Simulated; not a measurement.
# Nudged elastic band run: BClFH$_{3}$O

Input:

```yaml
crystal:
  periodic: [false, false, false]
  atoms:
    - { symbol: B, position_ang: [0.050261, -0.065756, 0.155673] }
    - { symbol: Cl, position_ang: [-0.050885, 0.579677, 1.883007] }
    - { symbol: H, position_ang: [1.058257, 0.206718, -0.442481] }
    - { symbol: F, position_ang: [-1.124841, -0.018409, -0.526775] }
    - { symbol: O, position_ang: [0.171182, -1.755877, 0.465316] }
    - { symbol: H, position_ang: [-0.62038, -2.151634, 0.059068] }
    - { symbol: H, position_ang: [0.053303, -1.824318, 1.431892] }
basis:
  gaussian: { orbitals: def2-SVP }
hamiltonian:
  xc: b3lyp
  dispersion: d4
neb:
  order_check: false
  images: 8
  f_tol: 0.03
  max_iterations: 60
  climbing: false
  final_atoms:
    - { symbol: B, position_ang: [-0.14153202, -0.37568446, -0.60782691] }
    - { symbol: Cl, position_ang: [0.72120627, -0.38339022, 3.24920264] }
    - { symbol: H, position_ang: [0.44411712, 0.63712765, -0.34528349] }
    - { symbol: F, position_ang: [-0.61099973, -0.59456998, -1.83082965] }
    - { symbol: O, position_ang: [-0.3276524, -1.31111223, 0.35402632] }
    - { symbol: H, position_ang: [-0.8117522, -2.09653193, 0.05649857] }
    - { symbol: H, position_ang: [0.26350996, -0.90543782, 2.14991252] }
  initial_path:
    images:
      - { positions_ang: [[0.050261, -0.065756, 0.155673], [-0.050885, 0.579677, 1.883007], [1.058257, 0.206718, -0.442481], [-1.124841, -0.018409, -0.526775], [0.171182, -1.755877, 0.465316], [-0.62038, -2.151634, 0.059068], [0.053303, -1.824318, 1.431892]] }
      - { positions_ang: [[0.03905437, -0.05162203, 0.12028236], [-0.039896, 0.45286112, 1.95486913], [1.05212691, 0.1597678, -0.47703856], [-1.12885199, -0.0156849, -0.55732003], [0.14913284, -1.72580835, 0.4827647], [-0.58781727, -2.16429083, 0.03044926], [0.05314813, -1.68482181, 1.47169313]] }
      - { positions_ang: [[0.02784775, -0.03748805, 0.08489173], [-0.028907, 0.32604524, 2.02673127], [1.04599682, 0.1128176, -0.51159612], [-1.13286298, -0.0129608, -0.58786507], [0.12708368, -1.6957397, 0.50021341], [-0.55525455, -2.17694766, 0.00183052], [0.05299326, -1.54532563, 1.51149427]] }
      - { positions_ang: [[0.01664112, -0.02335408, 0.04950109], [-0.017918, 0.19922936, 2.0985934], [1.03986674, 0.0658674, -0.54615368], [-1.13687397, -0.0102367, -0.6184101], [0.10503453, -1.66567105, 0.51766211], [-0.52269182, -2.18960449, -0.02678822], [0.0528384, -1.40582944, 1.5512954]] }
      - { positions_ang: [[0.0054345, -0.00922011, 0.01411045], [-0.006929, 0.07241349, 2.17045554], [1.03373665, 0.0189172, -0.58071125], [-1.14088496, -0.0075126, -0.64895514], [0.08298537, -1.6356024, 0.53511081], [-0.49012909, -2.20226132, -0.05540695], [0.05268353, -1.26633326, 1.59109653]] }
      - { positions_ang: [[-0.01587584, -0.0436566, -0.07072287], [0.07885892, -0.03459398, 2.32225505], [0.96549888, 0.0667405, -0.56991152], [-1.08379148, -0.07153049, -0.7938501], [0.02755932, -1.58618409, 0.52274529], [-0.51139267, -2.19613887, -0.05569245], [0.07603986, -1.16423546, 1.67087659]] }
      - { positions_ang: [[-0.04728988, -0.12666357, -0.20499888], [0.23944576, -0.12179304, 2.55399195], [0.83515344, 0.20933729, -0.51375452], [-0.96559354, -0.20229036, -1.05309498], [-0.06124361, -1.51741613, 0.48056555], [-0.58648255, -2.17123714, -0.02764469], [0.12290738, -1.09953605, 1.79063557]] }
      - { positions_ang: [[-0.07870393, -0.20967053, -0.33927489], [0.40003259, -0.2089921, 2.78572885], [0.704808, 0.35193407, -0.45759751], [-0.8473956, -0.33305024, -1.31233987], [-0.15004654, -1.44864816, 0.43838581], [-0.66157243, -2.1463354, 0.00040306], [0.16977491, -1.03483664, 1.91039455]] }
      - { positions_ang: [[-0.11011798, -0.2926775, -0.4735509], [0.56061943, -0.29619116, 3.01746574], [0.57446256, 0.49453086, -0.4014405], [-0.72919767, -0.46381011, -1.57158476], [-0.23884947, -1.3798802, 0.39620606], [-0.73666232, -2.12143367, 0.02845082], [0.21664244, -0.97013723, 2.03015354]] }
      - { positions_ang: [[-0.14153202, -0.37568446, -0.60782691], [0.72120627, -0.38339022, 3.24920264], [0.44411712, 0.63712765, -0.34528349], [-0.61099973, -0.59456998, -1.83082965], [-0.3276524, -1.31111223, 0.35402632], [-0.8117522, -2.09653193, 0.05649857], [0.26350996, -0.90543782, 2.14991252]] }
```

Run as:

```bash
$ dft run input.yaml --threads 1 --pin off --max-ram 2048MiB --backend cpu --events-out ev --progress --plain --runs-dir out
```

Output, in part (warnings, iteration lines, the closing report on the highest movable image, with atoms numbered from 0):

```
NEB end point (image 0): max|allowed force component| = 7.965e-3 eV/Å (the criterion of neb.relax_end_points is 1.000e-2)
NEB end point (image 9): max|allowed force component| = 2.314e-2 eV/Å (the criterion of neb.relax_end_points is 1.000e-2)
NEB iter   1: max|band force component| = 9.441e0 eV/Å  barrier→ = 2.5499 eV  barrier← = 2.8658 eV  Δτ_max = 0.1947 Å  (248 SCF iters)
NEB iter   2: max|band force component| = 3.915e0 eV/Å  barrier→ = 1.0507 eV  barrier← = 1.3666 eV  Δτ_max = 0.1968 Å  (250 SCF iters)
NEB iter   3: max|band force component| = 3.301e0 eV/Å  barrier→ = 0.9178 eV  barrier← = 1.2337 eV  Δτ_max = 0.1010 Å  (250 SCF iters)
NEB iter   4: max|band force component| = 1.511e0 eV/Å  barrier→ = 0.8188 eV  barrier← = 1.1348 eV  Δτ_max = 0.0998 Å  (229 SCF iters)
NEB iter   5: max|band force component| = 1.170e0 eV/Å  barrier→ = 0.8036 eV  barrier← = 1.1195 eV  Δτ_max = 0.1002 Å  (230 SCF iters)
NEB iter   6: max|band force component| = 9.206e-1 eV/Å  barrier→ = 0.6989 eV  barrier← = 1.0149 eV  Δτ_max = 0.1014 Å  (231 SCF iters)
NEB iter   7: max|band force component| = 9.885e-1 eV/Å  barrier→ = 0.6030 eV  barrier← = 0.9189 eV  Δτ_max = 0.0501 Å  (232 SCF iters)
NEB iter   8: max|band force component| = 7.970e-1 eV/Å  barrier→ = 0.5937 eV  barrier← = 0.9097 eV  Δτ_max = 0.0500 Å  (237 SCF iters)
NEB iter   9: max|band force component| = 6.969e-1 eV/Å  barrier→ = 0.5928 eV  barrier← = 0.9088 eV  Δτ_max = 0.0497 Å  (236 SCF iters)
NEB iter  10: max|band force component| = 3.462e-1 eV/Å  barrier→ = 0.6159 eV  barrier← = 0.9318 eV  Δτ_max = 0.1009 Å  (238 SCF iters)
NEB iter  11: max|band force component| = 5.364e-1 eV/Å  barrier→ = 0.6259 eV  barrier← = 0.9419 eV  Δτ_max = 0.0500 Å  (234 SCF iters)
NEB iter  12: max|band force component| = 1.283e-1 eV/Å  barrier→ = 0.6209 eV  barrier← = 0.9369 eV  Δτ_max = 0.0497 Å  (223 SCF iters)
NEB iter  13: max|band force component| = 6.506e-2 eV/Å  barrier→ = 0.6190 eV  barrier← = 0.9349 eV  Δτ_max = 0.0300 Å  (221 SCF iters)
NEB iter  14: max|band force component| = 1.045e-1 eV/Å  barrier→ = 0.6186 eV  barrier← = 0.9346 eV  Δτ_max = 0.0143 Å  (219 SCF iters)
NEB iter  15: max|band force component| = 5.441e-2 eV/Å  barrier→ = 0.6174 eV  barrier← = 0.9333 eV  Δτ_max = 0.0053 Å  (215 SCF iters)
NEB iter  16: max|band force component| = 2.632e-2 eV/Å  barrier→ = 0.6170 eV  barrier← = 0.9329 eV  Δτ_max = 0.0000 Å  (373 SCF iters)
Total energy: -18006.47410014 eV, -661.7257179536 hartree
Atom 0 at     0.052293    -0.294210    -0.080076 Å, force    -0.017596    -0.040119    -0.094317 eV/Å
Atom 1 at    -0.051217     0.157816     2.138091 Å, force     0.006441    -0.046485     0.076519 eV/Å
Atom 2 at     1.058948     0.251480    -0.421958 Å, force     0.001970    -0.004824     0.005935 eV/Å
Atom 3 at    -1.127614    -0.002910    -0.621496 Å, force     0.013469     0.000998    -0.002447 eV/Å
Atom 4 at     0.165083    -1.715581     0.345377 Å, force    -0.015274     0.007870    -0.026798 eV/Å
Atom 5 at    -0.669814    -2.182830     0.171151 Å, force     0.004733    -0.013319    -0.013616 eV/Å
Atom 6 at     0.109218    -1.243363     1.494611 Å, force     0.006257     0.095880     0.054723 eV/Å
Dipole moment:    -0.115790    -0.554907    -0.159798 e Å
```

The run converged. No image climbed, so the highest image needn't sit at the top of the path. The orbitals stay closed-shell, which can raise the energy where a bond breaks towards radicals; this wasn't checked here.

Final band (atoms are numbered from 1 in the order of the input):

| image | path coordinate (Å) | energy (eV) | B1–Cl2 (Å) | O5–H7 (Å) | Cl2–H7 (Å) |
| --- | --- | --- | --- | --- | --- |
| 0 | 0.00 | 0.00 | 1.85 | 0.98 | 2.45 |
| 1 | 0.45 | 0.18 | 1.96 | 1.01 | 1.95 |
| 2 | 0.89 | 0.62 | 2.27 | 1.24 | 1.55 |
| 3 | 1.34 | 0.03 | 2.64 | 1.68 | 1.33 |
| 4 | 1.78 | -0.25 | 3.07 | 2.00 | 1.30 |
| 5 | 2.23 | -0.30 | 3.42 | 2.08 | 1.30 |
| 6 | 2.68 | -0.31 | 3.64 | 2.01 | 1.30 |
| 7 | 3.12 | -0.31 | 3.80 | 1.96 | 1.30 |
| 8 | 3.57 | -0.31 | 3.91 | 1.94 | 1.30 |
| 9 | 4.02 | -0.32 | 3.95 | 1.93 | 1.30 |

Time of the run: 4.9 min on 1 thread of Arm Neoverse V2, with other jobs on the host, peak memory 0.16 GiB.
